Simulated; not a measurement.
Question: Name a neutral molecule of B, C, Si and H with HOMO–LUMO gap (PBE/def2-TZVPP) between 3.40 and 3.70 eV and HOMO–LUMO gap (PBE0/def2-TZVPP) between 5.30 and 5.60 eV (PBE0-D4/def2-TZVP geometry).

Answer: `CBB(C)[SiH3]` (3.42 eV, 5.53 eV); `B1C[SiH2]1` (3.49 eV, 5.43 eV); `CC1B[SiH2]1` (3.57 eV, 5.44 eV); `[SiH3]BB1CC1` (3.51 eV, 5.42 eV); `CCBB[SiH3]` (3.42 eV, 5.59 eV); `BC(=C)C[SiH3]` (3.60 eV, 5.58 eV). Other molecules can fit too; these were computed, each in one conformer that needn't be the lowest.

Wall-clock times of runs on species here: PBE0-D4/def2-TZVP vibrational analysis (3 runs), 48 s to 3.4 min each. They ran on 2 to 4 threads of various Arm Neoverse and Intel Xeon processors. Shared hosts; development build.
